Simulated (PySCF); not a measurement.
FRb, charge -1, doublet, geometry from GFN2-xTB (such geometries of metal compounds can be far from the true shape) (a state made from the parent by changing its charge; the spin is typed, not shown lowest) (core potentials on Rb), with bond 1-2 at 2.0 times its length.

PySCF was given this input:
```python
from pyscf import gto, scf, dft

mol = gto.M(
    atom='''
Rb    0.000000    0.000000   -4.015573
F     0.000000    0.000000    2.701386
''',
    basis='def2-tzvp',
    ecp={'Rb': 'def2-tzvp'},
    charge=-1,
    spin=1,
    verbose=4,
)

mf = dft.UKS(mol)
mf.xc = 'camb3lyp'
mf.kernel()
```

What is the computed HOMO energy (CAMB3LYP/def2-TZVP (PySCF))?

-1.03 eV

Give the nuclear repulsion energy at the level CAMB3LYP/def2-TZVP.

6.3814 Eh

Estimate the total energy that CAMB3LYP/def2-TZVP returns for this input.

-123.9221 Eh

Predict the <S^2> from CAMB3LYP/def2-TZVP.

0.750

Estimate the Mulliken (on the basis functions themselves) charges in atom order that CAMB3LYP/def2-TZVP returns for this input.

Rb1 -0.06, F2 -0.94

Estimate the number of basis functions that CAMB3LYP/def2-TZVP returns for this input.

64

These values belong to the state on which the SCF converged, which isn't shown to be the lowest.
